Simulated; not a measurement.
Nb4+, configuration [Ar] 3d10 4p6 4d3 (not the ground configuration). Calculated with a radial shooting solver on a logarithmic mesh with Libxc functionals: Dirac Kohn-Sham, XLYP, spin-unpolarised, spherical densities, finite nucleus; open shells fill j = l - 1/2 first; Fermi nuclear charge, rms radius 4.324 fm.

Normalised radial functions P(r) = r R(r) (large component), r in bohr:

r	4p3/2
0.00463	0.0065
0.005263	0.0082
0.006029	0.0106
0.006908	0.0136
0.007851	0.0172
0.008995	0.0220
0.01022	0.0276
0.01171	0.0350
0.01342	0.0442
0.01525	0.0548
0.01747	0.0685
0.01986	0.0840
0.02275	0.1035
0.02607	0.1263
0.02963	0.1510
0.03394	0.1804
0.03858	0.2106
0.0442	0.2442
0.05023	0.2759
0.05755	0.3072
0.06593	0.3325
0.07494	0.3470
0.08585	0.3478
0.09758	0.3301
0.1118	0.2870
0.1281	0.2154
0.1456	0.1214
0.1668	-0.0035
0.1895	-0.1373
0.2172	-0.2834
0.2468	-0.4080
0.2828	-0.5059
0.324	-0.5467
0.3682	-0.5176
0.4218	-0.4068
0.4794	-0.2306
0.5493	0.0169
0.6293	0.2979
0.7153	0.5595
0.8195	0.7972
0.9314	0.9537
1.067	1.0277
1.222	1.0016
1.389	0.8985
1.592	0.7335
1.809	0.5573
2.073	0.3792
2.356	0.2403
2.699	0.1327
3.092	0.0647
3.514	0.0289
4.026	0.0104
4.576	0.0033
5.243	0.0008

4p3/2: eigenvalue -82.145 eV, 2 radial nodes at r = 0.166, 0.545 bohr, <r> = 1.24 bohr, 90 % of the charge inside 1.81 bohr.

The run behind this took 0.1 s of wall time on one thread (processor not recorded).
